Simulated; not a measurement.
C V, 2 electrons, occupied as [He] (the NIST ground configuration).

Calculated with a radial shooting solver on a logarithmic mesh with Libxc functionals: non-relativistic Kohn-Sham, B86b exchange with PBE correlation, spin-polarised, spherical densities, point nucleus.

Energy parts (eV):
part                     energy
total                  -881.044
kinetic                 879.793
electron-nucleus      -1856.045
Hartree                 191.394
exchange-correlation    -96.186

Orbitals (lengths in bohr, moments of r in powers of bohr; r(max) is where P^2 peaks):
| orbital | occ. | eigenvalue (eV) | <1/r> | r(max) | <r^2> |
|---|---|---|---|---|---|
| 1s | 2 | -357.9543 | 5.684 | 0.1733 | 0.09695 |

The highest occupied level is 1s at -357.95 eV. Summed over all electrons, <r^2> = 0.1939 bohr^2, which gives a Langevin (diamagnetic) susceptibility term of -0.154 x 10^-6 cm^3/mol. For comparison, the ionisation energy in NIST's Atomic Spectra Database is 392.09 eV (theoretical). In exact Kohn-Sham theory the highest level is minus the ionisation energy, but local and semilocal functionals leave it too shallow, through self-interaction and a potential that decays too fast; potentials with the right tail come closer. The density falls to 0.001 e/bohr^3 at r = 1.06 bohr.

Timing: the calculation behind this needed 0.05 s of wall time on one thread (processor not recorded).
